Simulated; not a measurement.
The numbers below are computed, except where a source is named.
Exchange energies: the exact (Fock) value of the Kohn-Sham orbitals and density-functional approximations, in hartree. Species: Lr+ [Rn] 5f14 7s2; Ga29+ [He]; Se23+ [Ne] 3s1; Re [Xe] 4f14 5d5 6s2. Code: a radial shooting solver on a logarithmic mesh with Libxc functionals. Model: non-relativistic Kohn-Sham, exchange-only LDA, spin-polarised, spherical densities, point nucleus. Every spin shell is full or empty, so the densities are truly spherical. Functionals are evaluated on that one density, not self-consistently.

functional       Lr+     Ga29+     Se23+        Re
exact       -519.408  -19.1178  -55.6058  -309.740
LDA          -502.03   -16.402   -51.181   -297.95
PBE          -517.90   -18.727   -55.173   -309.03
PW86         -517.16   -19.060   -55.687   -308.99
WC           -516.71   -18.353   -54.635   -308.12
AM05         -502.83   -17.016   -51.761   -298.60
G96          -522.08   -19.047   -55.621   -311.52
TPSS         -517.05   -19.122   -55.600   -308.80
revTPSS      -514.99   -19.121   -55.188   -307.26

Timing: 4 timed runs behind this took 0.14 to 0.68 s of wall time each, on one thread (processor not recorded).
